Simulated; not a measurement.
The numbers below are computed, except where a source is named.
Species: Te19+. Configuration: [Ar] 3d10 4s2 4p3 (the NIST ground configuration). Level of theory: non-relativistic Kohn-Sham, LDA (Slater exchange, Perdew-Wang correlation), spin-unpolarised, spherical densities, point nucleus; relativity is left out, which matters for an element this heavy (a radial shooting solver on a logarithmic mesh with Libxc functionals).

Radial electron density D(r) = 4 pi r^2 rho(r):

```
   r/bohr * D(r) (the largest magnitude, 84.3, reaches the edge; | marks zero)
0.0009653 |*
 0.001257 |*
 0.001637 | *
 0.002131 |  *
 0.002775 |    *
 0.003585 |      *
 0.004668 |          *
 0.006078 |               *
 0.007914 |                     *
  0.01031 |                             *
  0.01342 |                                    *
  0.01747 |                                         *
  0.02275 |                                          *
  0.02963 |                                       *
  0.03827 |                                     *
  0.04983 |                                       *
  0.06489 |                                               *
  0.08449 |                                                      *
     0.11 |                                                   *
   0.1433 |                                        *
   0.1865 |                                      *
   0.2429 |                                            *
   0.3163 |                                       *
   0.4086 |                     *
    0.532 |         *
   0.6927 |       *
    0.902 |   *
    1.175 |*
    1.529 *
    1.991 *
```

D(r) has 3 maxima, at r = 0.0213, 0.0894, 0.257 bohr, and minima at 0.0402, 0.171 bohr, inside which lie 2.01, 11.29 electrons.

Timing: the run behind this took 0.09 s of wall time on one thread (processor not recorded).
